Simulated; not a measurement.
All-electron atom: Kr4+ in [Ar] 3d10 4s2 4p2.

All-electron calculation, scalar-relativistic Kohn-Sham, BLYP, spin-unpolarised, spherical densities, finite nucleus; Fermi nuclear charge, rms radius 4.1884 fm. Program: a radial shooting solver on a logarithmic mesh with Libxc functionals.

Energy parts (eV):
total: -75812.748
kinetic: 77554.170
electron-nucleus: -181051.422
Hartree: 30275.571
exchange-correlation: -2591.067

Orbitals (lengths in bohr, moments of r in powers of bohr; <r^-3> diverges for s and p1/2):
orbital,occ.,eigenvalue (eV),<r^-3>,<r>
1s,2,-14219.88,-,0.04149
2s,2,-1922.128,-,0.1835
2p,6,-1706.543,1496,0.1601
3s,2,-320.2113,-,0.5299
3p,6,-251.5290,222.8,0.5397
3d,10,-137.7347,27.15,0.5521
4s,2,-72.8479,-,1.429
4p,2,-56.3731,27.97,1.601

The highest occupied level is 4p at -56.373 eV. For comparison, the ionisation energy in NIST's Atomic Spectra Database is 64.7 eV (semi-empirical). In exact Kohn-Sham theory the highest level is minus the ionisation energy, but local and semilocal functionals leave it too shallow, through self-interaction and a potential that decays too fast; potentials with the right tail come closer. Summed over all electrons, <r^2> = 17.14 bohr^2, which gives a Langevin (diamagnetic) susceptibility term of -13.6 x 10^-6 cm^3/mol.

Beside tabulated values, note that spin-unpolarised runs miss the spin-polarisation part of the exchange energy of open shells.

Cost: the calculation behind this took 0.1 s of wall time on one thread (processor not recorded).
